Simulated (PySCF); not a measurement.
C2H5O, charge -1, singlet, geometry from GFN2-xTB (a state made from the parent by changing its charge) (in this run its highest filled SCF level lies above zero, so its values depend strongly on the basis, on diffuse functions most of all); CAMB3LYP/6-31G, TDA run with PySCF.

A correct input:

PySCF was given this input:
```python
from pyscf import gto, scf, dft, tdscf

mol = gto.M(
    atom='''
C     1.17710410   -0.15828867    0.24383326
C    -0.39054335   -0.30979205    0.14263618
O    -1.01311098    0.62064658   -0.50873183
H     1.61939186   -0.98446965    0.80848970
H     1.60714519   -0.14050102   -0.75743080
H     1.42147378    0.78198549    0.73774563
H    -0.72641779   -0.43399040    1.24753540
H    -0.53606965   -1.37971273   -0.28530191
''',
    basis='6-31g',
    charge=-1,
    verbose=4,
)

mf = dft.RKS(mol)
mf.xc = 'camb3lyp'
mf.kernel()
td = mf.TDA()
td.nstates = 5
td.kernel()
td.analyze()
```

It converges to -154.26893 Eh.

Edit:
```diff
 mf.kernel()
-td = mf.TDA()
+td = mf.TDDFT_TDA()
 td.nstates = 5
```

Problem. What does the program do after this edit?

Solution. The class name is misspelt. The run stops with an error: `AttributeError: 'RKS' object has no attribute 'TDDFT_TDA'`.

Edit:
```diff
 mf.xc = 'camb3lyp'
+mf.max_cycle = 2
 mf.kernel()
```

Problem. Predict the outcome of the edited job.

Solution. The response ran on an unconverged SCF. The run doesn't converge: `WARN: Ground state SCF is not converged`.

Edit:
```diff
 td.nstates = 5
+td.max_cycle = 1
 td.kernel()
```

Problem. What happens when this is run?

Solution. td.max_cycle is too small. The run doesn't converge: `TD-SCF states [0, 1, 2, 3, 4] not converged.`.
